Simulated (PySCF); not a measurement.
A series of related molecules.

All values: PBE0/pcSseg-1 (PySCF) at GFN2-xTB geometries, gas phase, one conformer each.

Question: Rank by HOMO energy, lowest first.
A. `[SiH3]O[C@@]1(C(C)=C)C=C1F`
B. `C=C(C)[C@]1(C(F)F)C=C1F`
C. `C=C(C)[C@]1(CF)C=C1F`
D. `C=C(C)[C@@H]1C=C1F`

Answer: B (-7.43 eV), C (-7.30 eV), A (-7.09 eV), D (-6.95 eV).

Question: Rank by the highest IAO charge on any atom, highest value first.
A. `C=C(C)[C@]1(O[SiH3])C=C1F`
B. `CC(=C)[C@@]1(C(C)C)C=C1F`
C. `C=C(C)[C@@H]1C=C1F`
D. `C=C(C)[C@]1(C(F)F)C=C1F`

Answer: A (+0.863 e), D (+0.429 e), C (+0.297 e), B (+0.271 e).

All values together:

```tsv
SMILES	change	formula	μ (D)	HOMO (eV)	LUMO (eV)	lowest IAO charge (e)	highest IAO charge (e)	lowest Hirshfeld charge (e)	highest Hirshfeld charge (e)
C=C(C)[C@@H]1C=C1F	parent	C6H7F	1.07	-6.95	0.21	-0.424 (C)	+0.297 (C)	-0.127 (C)	+0.087 (C)
C=C(C)[C@]1(C(F)F)C=C1F	H on C replaced by CHF2	C7H7F3	2.05	-7.43	-0.22	-0.425 (C)	+0.429 (C)	-0.122 (C)	+0.137 (C)
C=C(C)[C@@]1(C(C)C)C=C1F	H on C replaced by iPr	C9H13F	0.98	-7.03	0.05	-0.425 (C)	+0.271 (C)	-0.125 (C)	+0.089 (C)
C=C(C)[C@]1(O[SiH3])C=C1F	H on C replaced by OSiH3	C6H9FOSi	1.32	-7.09	-0.08	-0.633 (O)	+0.863 (Si)	-0.210 (O)	+0.371 (Si)
C=C(C)[C@]1(CF)C=C1F	H on C replaced by CH2F	C7H8F2	1.98	-7.30	-0.06	-0.423 (C)	+0.292 (C)	-0.122 (C)	+0.086 (C)
```

Conformers: `[CH2:1]=[C:2]([CH3:3])[C@@H:4]1[CH:5]=[C:6]1[F:7]` with C1–C2–C4–C5 18°; `[CH2:1]=[C:2]([CH3:3])[C@:4]1([CH:5]([F:6])[F:7])[CH:8]=[C:9]1[F:10]` with C1–C2–C4–C5 13°, C2–C4–C5–F6 166°; `[CH2:1]=[C:2]([CH3:3])[C@@:4]1([CH:5]([CH3:6])[CH3:7])[CH:8]=[C:9]1[F:10]` with C1–C2–C4–C5 -22°, C2–C4–C5–C6 170°; `[CH2:1]=[C:2]([CH3:3])[C@:4]1([O:5][SiH3:6])[CH:7]=[C:8]1[F:9]` with C1–C2–C4–O5 1°, C2–C4–O5–Si6 176°; `[CH2:1]=[C:2]([CH3:3])[C@:4]1([CH2:5][F:6])[CH:7]=[C:8]1[F:9]` with C1–C2–C4–C5 -3°, C2–C4–C5–F6 -178°.

Q: Give the shifts from the parent, `C=C(C)[C@@H]1C=C1F`.

A: 
```tsv
SMILES	change in μ (D)	change in HOMO (eV)	change in LUMO (eV)
C=C(C)[C@]1(C(F)F)C=C1F	+0.98	-0.48	-0.43
C=C(C)[C@@]1(C(C)C)C=C1F	-0.09	-0.08	-0.16
C=C(C)[C@]1(O[SiH3])C=C1F	+0.25	-0.14	-0.29
C=C(C)[C@]1(CF)C=C1F	+0.91	-0.35	-0.27
```

Cost: 5 timed runs behind this (PBE0/pcSseg-1 NMR shielding; inputs of 14 to 23 atoms) took 29 to 81 s of wall time each (median 50 s), on one thread of Arm Neoverse N1 or Arm Neoverse V1. The hosts were shared, so the times are rough.
